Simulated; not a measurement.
Species: Ra40+. Configuration: [Kr] 4d10 4f2. All-electron calculation, Dirac Kohn-Sham, LB94 model potential, spin-unpolarised, spherical densities, finite nucleus; open shells fill j = l - 1/2 first; Fermi nuclear charge, rms radius 5.7211 fm. Program: a radial shooting solver on a logarithmic mesh with Libxc functionals.

Normalised radial functions P(r) = r R(r) (large component), r in bohr:

```
   r/bohr * 4s1/2, o 4f7/2 (the largest magnitude, 2.07, reaches the edge; | marks zero, & curves that meet)
 0.001037                             o   *
 0.001499                             o    *
 0.002148                             o     *
 0.003079                             o      *
 0.004413                             o      *
 0.006326                             o       *
 0.009067                             o     *
   0.0131                             o  *
  0.01878                           * o
  0.02691                     *       o
  0.03858                 *           o
  0.05529                      *      |o
  0.07989                             |   o *
   0.1145                             |        o       *
   0.1641                             |      *         o
   0.2352           *                 |                       o
   0.3372  *                          |                      o
   0.4872               *             |             o
   0.6983                           * |   o
    1.001                             &
```

4s1/2: eigenvalue -2684.3 eV, 3 radial nodes at r = 0.0167, 0.0687, 0.183 bohr, <r> = 0.327 bohr, 90 % of the charge inside 0.465 bohr. 4f7/2 (empty): eigenvalue -1781.4 eV, 0 radial nodes, <r> = 0.325 bohr, 90 % of the charge inside 0.487 bohr.

Cost: the calculation behind this needed 0.15 s on one thread (processor not recorded).
